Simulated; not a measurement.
One start relaxed at several levels (unnamed code in def2-TZVP with def2 ECPs; correlated levels with the program's default frozen cores; PBE unrestricted, r2SCAN unrestricted, B3LYP (VWN5) unrestricted, PBE0 unrestricted, CCSD(T) unrestricted): [SnH3]+, multiplicity 1.

```xyz
4

Sn    -0.0095     0.0021    -0.0059
H      0.6935    -0.4631     1.4818
H     -0.4225     1.6450    -0.2643
H     -0.2614    -1.1841    -1.2115
```
Charge +1, spin multiplicity 1.

CCSD(T) started from a stationary point reached with PBE0/def2-TZVP with def2 ECPs. Bonds are judged by distance (1.2 times the sum of covalent radii, 1.32 for bridging hydrogen, 1.5 where pieces are held stiffly; atoms across a flat four-ring of two O, N, S or halogen bridges, and doubly bridged s-block atoms, are not joined).

```json
[
 {"level": "PBE", "first stationary point": "minimum", "lowering from it (kcal/mol)": "0.0", "final structure": "same bonds, trigonal planar", "point group": "D3h", "Sn–H bonds (Å)": "1.702", "lowest mode (cm⁻¹)": "650", "rough cost (core-s, shared machine)": "20"},
 {"level": "r2SCAN", "first stationary point": "minimum", "lowering from it (kcal/mol)": "0.0", "final structure": "same bonds, trigonal planar", "point group": "D3h", "Sn–H bonds (Å)": "1.686", "lowest mode (cm⁻¹)": "672", "rough cost (core-s, shared machine)": "30"},
 {"level": "B3LYP (VWN5)", "first stationary point": "minimum", "lowering from it (kcal/mol)": "0.0", "final structure": "same bonds, trigonal planar", "point group": "D3h", "Sn–H bonds (Å)": "1.692", "lowest mode (cm⁻¹)": "668", "rough cost (core-s, shared machine)": "20"},
 {"level": "PBE0", "first stationary point": "minimum", "lowering from it (kcal/mol)": "0.0", "final structure": "same bonds, trigonal planar", "point group": "D3h", "Sn–H bonds (Å)": "1.686", "lowest mode (cm⁻¹)": "677", "rough cost (core-s, shared machine)": "30"},
 {"level": "CCSD(T)", "first stationary point": "minimum", "lowering from it (kcal/mol)": "0.0", "final structure": "same bonds, trigonal planar", "point group": "D3h", "Sn–H bonds (Å)": "1.680", "lowest mode (cm⁻¹)": "675", "rough cost (core-s, shared machine)": "300 (from a pre-relaxed start)"}
]
```

No other multiplicity that converged ends lower. Spin–orbit coupling is left out, which matters for heavy atoms.
PBE, r2SCAN, B3LYP (VWN5), PBE0: At the end point <S²> = 0.00.
CCSD(T): At the end point <S²> of the reference = 0.00.
CCSD(T): Frozen orbitals beyond the core potentials: 4.
